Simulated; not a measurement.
The numbers below are computed, except where a source is named.
Ionisation ladder of boron, from B I to B V. Each ion is in the ground configuration listed by NIST, and IE = E(next ion) - E(this ion), with E = 0 for the bare nucleus. Code: a radial shooting solver on a logarithmic mesh with Libxc functionals. Model: scalar-relativistic Kohn-Sham, PBE, spin-polarised, spherical densities, finite nucleus; open shells are filled with parallel spins first; Fermi nuclear charge, rms radius 2.406 fm.

species,configuration,E (hartree),"IE, Delta-SCF (eV)",-e(HOMO) (eV),HOMO,"IE, NIST (eV)",kind,error (eV)
B I,[He] 2s2 2p1,-24.61300,8.486,4.019,2p up,8.298,exp.,+0.188
B II,[He] 2s2,-24.30114,24.613,19.511,2s,25.155,exp.,-0.542
B III,[He] 2s1,-23.39663,38.304,32.666,2s up,37.931,exp.,+0.373
B IV,[He],-21.98899,258.80,231.38,1s,259.37,theory,-0.6
B V,1s1,-12.47840,339.55,308.68,1s up,340.23,theory,-0.7

Reference values: NIST Atomic Spectra Database (exp. = measured, semi-emp. = semi-empirical, theory = theoretical value adopted there). The ionisation energy per charge of the ion left behind rises most, in proportion, at B IV ([He]), from 12.768 to 64.699 eV. Against the entries that are not theoretical the mean signed error is +0.4 % and the largest +2.3 %. Open shells are spherical and high-spin; term and fine-structure splittings are not resolved.

Cost: 5 timed runs behind this took 0.02 to 2.5 s of wall time each (median 0.04 s), on one thread (processor not recorded).
